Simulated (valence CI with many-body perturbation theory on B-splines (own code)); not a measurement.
Values are calculated unless marked as measured or tabulated.
# From CI to CI+MBPT in Cf XXXV

Level of theory: valence CI with perturbative core correlation (CI+MBPT): four valence electrons over a frozen Dirac-Fock core [Kr] 4d10 4f14, a basis of 11 s, 11 p, 9 d, 7 f, 5 g, 2 h, 1 i functions for each j, with the one-electron correlation potential Σ1, the two-electron term Σ2, the three-electron term Σ3, Breit, model QED; selected CI, second order for the rest (own B-spline code, finite nucleus).

The last digits are not significant, and no measured levels were compared; by estimate large intervals hold to a few tenths of a per cent, small ones and those within an open d or f shell to about a per cent. The list stops below the first excitations out of the core.

Each rung adds one term. CI alone is the Dirac-Coulomb CI over the frozen core; QED comes last and gives the full result, which names the levels. Energies are above (5s^2 5p1/2^2) J=0 on the same rung, in cm⁻¹.

Levels are named by their leading jj configuration (3d3/2^4 stands for four electrons in 3d with j = 3/2), which in mixed levels can hold well under half, so a name can repeat and another be missing.

```json
{"Level": "(5s^2 5p1/2 5p3/2) J=1", "CI alone": "841989"}
{"Level": "(5s^2 5p1/2 5p3/2) J=2", "CI alone": "866207"}
{"Level": "(5s 5p1/2^2 5p3/2) J=2", "CI alone": "1481150"}
{"Level": "(5s 5p1/2^2 5p3/2) J=1", "CI alone": "1566240"}
{"Level": "(5s^2 5p3/2^2) J=2", "CI alone": "1727350"}
{"Level": "(5s^2 5p3/2^2) J=0", "CI alone": "1780060"}
```

What do these energies become with core correlation, Breit and QED?

(5s^2 5p1/2 5p3/2) J=1 843571 (+1582); (5s^2 5p1/2 5p3/2) J=2 866924 (+716); (5s 5p1/2^2 5p3/2) J=2 1483080 (+1928); (5s 5p1/2^2 5p3/2) J=1 1560570 (-5671); (5s^2 5p3/2^2) J=2 1729180 (+1830); (5s^2 5p3/2^2) J=0 1780200 (+144).

How does the ionisation energy move along the ladder, and which term matters most?

CI alone 1258.8, + Σ1 1261.9, + Σ2 1262.9, + Σ3 1262.8, + Breit 1260.7, + QED 1260.6 eV. The largest step is Σ1, 3.1 eV. NIST lists 1250 ± 60 eV (theoretical).

The run behind this took 87 s of wall time on one thread of Arm Neoverse V2. The host was shared with other jobs.
